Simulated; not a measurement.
`C[O][Sn]([OH])([O]C)[O]C` + `CC(C)N` → `C[O][Sn]([NH]C(C)C)([O]C)[O]C` + H₂O  (ligand exchange at the Sn–O bond)

Computed with an electronic-structure code on PBE0-D4/def2-TZVP structures; ΔE is electronic, products minus reactants. CBS: MP2 limit from def2 TZ/QZ plus the TZ coupled-cluster correction, frozen cores. This one scheme is used for every species. DFT in def2-TZVPP. Elements past krypton have def2 core potentials. For Sn outer-core shells are correlated without core-valence functions, which leaves a few kJ/mol of doubt a bond. One conformer a species, not always the lowest.

CCSD(T)/CBS gives +11.6 kJ/mol.

(1) Another level gave +25.9 kJ/mol. Which?
A. ωB97X-V/def2-TZVPP
B. revPBE/def2-TZVPP
C. PBE0/def2-TZVPP
D. CCSD(T)/def2-TZVPP

Largest T1 diagnostic among the species: 0.014.

Results:

(1) C. PBE0 25.9, ωB97X-V 19.5, revPBE 33.4, CCSD(T)/def2-TZVPP 11.6 kJ/mol.

From BLYP to BHLYP (50 % exact exchange), in def2-TZVPP and without D4, ΔE moves by −4.8 kJ/mol. Leaving LDA and LC-ωPBE aside and taking each functional with its dispersion term where it has one, the values, not all of them listed here, spread over 11.9 kJ/mol, from revPBE-D4 to B2PLYP. LDA lies −12.8 kJ/mol from PBE without D4.

CCSD(T)/CBS has its own doubt, a few kJ/mol and more with outer-core shells, so smaller differences from it don't rank the levels.

Wall times of runs on species here (3 to 28 atoms): revPBE-D4/def2-TZVPP single point (4 runs), 0.2 to 2.7 s each on 2 to 11 threads, plus one NVIDIA H100 GPU for 2 of the runs; CCSD(T)/def2-TZVPP single point (4 runs), 0.3 s to 1.7 min each on 2 to 11 threads, plus one NVIDIA H100 GPU for 2 of the runs. They ran on AMD EPYC 7R13 or Arm Neoverse V2 (where recorded). Some hosts and some GPUs were shared, and the program was a development build.
